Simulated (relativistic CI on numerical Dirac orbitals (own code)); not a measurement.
## Mc LXXXVIII: sensitivity of the levels to the model

Base calculation: Dirac-Coulomb-Breit CI, KLI orbitals optimised for each configuration, model QED, unscaled Slater integrals.

Configurations in the expansion (outside the closed core [Ne]): 3s2.3p6.3d10, 3s2.3p6.3d9.4s, 3s2.3p6.3d9.4p, 3s2.3p6.3d9.4d, 3s2.3p5.3d10.4s, 3s2.3p6.3d8.4s2, 3s2.3p6.3d9.4f, 3s2.3p6.3d8.4s.4p, 3s2.3p5.3d10.4p, 3s2.3p6.3d8.4s.4d, 3s2.3p6.3d9.5s, 3s2.3p6.3d8.4p2, 3s2.3p5.3d9.4s2, 3s2.3p5.3d10.4d, 3s2.3p6.3d9.5p, 3s2.3p6.3d8.4p.4d, 3s2.3p5.3d10.4f, 3s2.3p5.3d9.4s.4p, 3s2.3p6.3d9.5d, 3s.3p6.3d10.4s, 3s2.3p6.3d9.5f, 3s2.3p6.3d9.5g, 3s2.3p6.3d8.4d2, 3s2.3p5.3d9.4s.4d, 3s2.3p5.3d9.4p2, 3s2.3p4.3d10.4s2, 3s2.3p6.3d9.6s, 3s.3p6.3d9.4s2, 3s.3p6.3d10.4p, 3s2.3p6.3d9.6p, 3s2.3p5.3d10.5s, 3s2.3p5.3d9.4p.4d, 3s2.3p6.3d9.6d, 3s2.3p4.3d10.4s.4p, 3s2.3p5.3d10.5p, 3s.3p6.3d9.4s.4p. Levels of other configurations are missing.

Variants: (1) P86 correlation estimate; (2) Breit term removed; (3) one mean potential for all configurations. Shifts of the energy above 3s2.3p6.3d10 1S_0, in eV, for the lowest level and the first level of each name with at least 55 % of one term (blank where a level changes its place among those of its configuration and J or its character, or is not in the variant):

| Level | Base | Δ(1) | Δ(2) | Δ(3) |
| --- | --- | --- | --- | --- |
| 3s2.3p6.3d10 1S_0 | 0.00 | 0.00 | 0.00 | 0.00 |
| 3s2.3p6.3d9.4s 3D_3 | 4098.98 | +1.47 | +3.21 | -1.29 |
| 3s2.3p6.3d9.4s 1D_2 | 4103.29 | +1.47 | +2.80 | -1.29 |
| 3s2.3p6.3d9.4s 3D_1 | 4636.84 | +1.47 | +10.43 | -1.20 |
| 3s2.3p6.3d9.4s 3D_2 | 4638.91 | +1.47 | +11.01 | -1.20 |
| 3s2.3p6.3d9.4p 3F°_2 | 4845.82 | +1.52 | +3.70 | -1.17 |
| 3s2.3p5.3d10.4s 3P°_2 | 5342.76 | +1.84 | +13.61 | -2.56 |
| 3s2.3p5.3d10.4s 1P°_1 | 5349.11 | +1.84 | +13.83 | -2.56 |
| 3s2.3p6.3d9.4p 3F°_4 | 5473.63 | +1.52 | +7.30 | -1.17 |
| 3s2.3p6.3d9.4p 3D°_3 | 5483.54 | +1.52 | +6.50 | -1.17 |
| 3s2.3p6.3d9.4p 1P°_1 | 5484.22 | +1.53 | +6.37 | -1.22 |
| 3s2.3p6.3d9.4d 1P_1 | 5962.73 | +1.72 | +11.33 | -1.66 |
| 3s2.3p6.3d9.4d 3G_5 | 5965.37 | +1.72 | +12.11 | -1.66 |
| 3s2.3p6.3d9.4d 3D_3 | 5973.79 | +1.72 | +10.68 | -1.67 |
| 3s2.3p6.3d9.4d 3F_4 | 5977.11 | +1.72 | +10.84 | -1.67 |
| 3s2.3p6.3d9.4p 3P°_0 | 6007.10 | +1.52 | +13.32 | -1.08 |
| 3s2.3p6.3d9.4d 3P_0 | 6030.55 | +1.72 | +9.08 | -1.09 |
| 3s2.3p6.3d9.4f 3P°_0 | 6242.17 | +1.10 | +8.16 | -2.70 |
| 3s2.3p6.3d9.4f 3P°_1 | 6249.73 | +1.10 | +9.90 | -2.69 |
| 3s2.3p6.3d9.4d 3G_3 | 6300.55 | +1.72 | +16.71 | -1.59 |
| 3s2.3p6.3d9.4d 3D_1 | 6301.00 | +1.72 | +16.09 | -1.59 |
| 3s2.3p6.3d9.4d 3F_2 | 6312.51 | +1.72 | +15.44 | -1.60 |

At this charge energies of transitions that change n are usually good to better than 1 %, and those within a shell (Δn = 0) to a few per cent.

Ionisation energy from the two ground configurations alone: base 13105.2 eV; Breit term removed 13122.3 eV.

LS names give the leading component of a level, which can be under half, so a name can repeat, a term be missing and a line seem to break the LS rules.

Time and hardware: 4 timed runs behind this took 4.1 to 7.3 s of wall time each, on one thread (processor not recorded).
